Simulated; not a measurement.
Task: Db3+, 102 electrons, occupied as [Rn] 5f14 6d2. Calculated with a radial shooting solver on a logarithmic mesh with Libxc functionals: Dirac Kohn-Sham, PBE, spin-unpolarised, spherical densities, finite nucleus; open shells are shared between the two j in proportion to 2j + 1; Fermi nuclear charge, rms radius 5.96 fm (estimated from 0.836 A^(1/3) + 0.57 fm). Some entries of the table are withheld. Estimate them.

orbital  occ.  eigenvalue (hartree)  <r> (bohr)  <1/r> (bohr^-1)
1s1/2       2             -5920.404     0.01106            159.1
2s1/2       2             -1167.260     0.04547            41.68
2p1/2       2             -1133.433     0.03592            41.91
2p3/2       4             -855.1859     0.04810            26.61
3s1/2       2             -307.3886      0.1195            14.85
3p1/2       2             -291.2722      0.1111              (1)
3p3/2       4             -224.9997      0.1328              (2)
3d3/2       4             -199.7317      0.1136            10.65
3d5/2       6             -187.5339      0.1197            9.961
4s1/2       2             -84.97626      0.2570            6.357
4p1/2       2             -77.29560      0.2531            6.262
4p3/2       4             -58.91674      0.2937            4.873
4d3/2       4             -46.87650      0.2861            4.703
4d5/2       6             -43.71947      0.2974            4.459
4f5/2       6             -27.86311      0.2781            4.233
4f7/2       8             -26.96157      0.2834            4.142
5s1/2       2             -21.10042      0.5163            2.910
5p1/2       2             -17.81357         (3)            2.802
5p3/2       4             -12.84813         (4)            2.263
5d3/2       4              -8.04991      0.6598            2.048
5d5/2       6              -7.32635      0.6871            1.948
6s1/2       2              -4.04892       1.112            1.230
6p1/2       2              -3.00183       1.216            1.110
6p3/2       4              -2.15769       1.467           0.8819
5f5/2       6              -1.91096      0.8851            1.488
5f7/2       8              -1.78807      0.9106            1.445
7s1/2       0              -1.04373       2.652           0.4804
6d3/2     0.8              -1.03948       2.008           0.6311
6d5/2     1.2              -0.97879       2.115           0.5956
7p1/2       0              -0.80953       3.056           0.4138
7p3/2       0              -0.68476       3.538           0.3549

Result: 
(1) 3p1/2 <1/r> (bohr^-1): 14.82
(2) 3p3/2 <1/r> (bohr^-1): 10.75
(3) 5p1/2 <r> (bohr): 0.5285
(4) 5p3/2 <r> (bohr): 0.6119

Cost: the calculation behind this took 0.21 s of wall time on one thread (processor not recorded).
